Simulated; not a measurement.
Starting geometry of a relaxation: [W(O)2F]+ (intended: SMILES [O]=[W+](=[O])[F]), every atom displaced at random, sigma 0.30 A.

```xyz
4

W     -0.0591     0.7674     0.3067
O      1.4020    -0.5797    -0.5590
O     -0.4650    -1.2304     1.0461
F     -0.8779     1.0427    -0.7937
```
Charge +1, spin multiplicity 1.

The numbers are results of PBE0/def2-TZVP with def2 ECPs, restricted, not measurements.

After 7 energy evaluations the energy has fallen by 341.5 kcal/mol and the intended bonds are there. The end point (Cs): minimum.

Final geometry:
Bonds (Å): W1–O2 1.667, W1–O3 1.667, W1–F4 1.807; angles (°): O2–W1–O3 103.6, O2–W1–F4 105.8, O3–W1–F4 105.8.

Spin–orbit coupling is left out, which matters for heavy atoms. Bonds are judged by distance (1.2 times the sum of covalent radii, 1.32 for bridging hydrogen, 1.5 where pieces are held stiffly; atoms across a flat four-ring of two O, N, S or halogen bridges, and doubly bridged s-block atoms, are not joined).
